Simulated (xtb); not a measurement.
Intended: C₃H₅O (SMILES [CH2-]C(C)=O), charge -1, singlet, at a GFN2-xTB geometry, xtb 6.7.1 with GFN2-xTB.

Here is a job for xtb.
```
$ xtb mol.xyz --gfn 2 --chrg -1 --uhf 0 --json

# file mol.xyz
9

0    -0.67653394    0.12080852    1.21849510
C    -0.06126888    0.12894007    0.10847307
C     0.32612189    1.21183915   -0.61146032
C     0.29018244   -1.25671085   -0.49963221
H     0.90307626   -1.82217287    0.20553908
H     0.12514782    2.21732524   -0.26908379
H     0.85011731    1.12295012   -1.55489426
H     0.83013761   -1.16372880   -1.44247163
H    -0.62642017   -1.82525203   -0.67133345
```

It wrote (shortened):

```
########################################################################
[ERROR] Program stopped due to fatal error
-2- reading geometry input 'mol.xyz' failed
-1- Error: Cannot map symbol to atomic number
 --> mol.xyz:3:1
  |
3 | 0    -0.67653394    0.12080852    1.21849510
  | ^ unknown element
  |
########################################################################
```

Question: What went wrong, and how is it mended?

Answer: The element symbol of atom 1 was typed as 0. The program stops before any SCF cycle: `-1- Error: Cannot map symbol to atomic number`. Mend: type O.
```diff
-0    -0.67653394    0.12080852    1.21849510
+O     -0.67653394     0.12080852     1.21849510
```
The mended run converges to -13.19044 Eh.
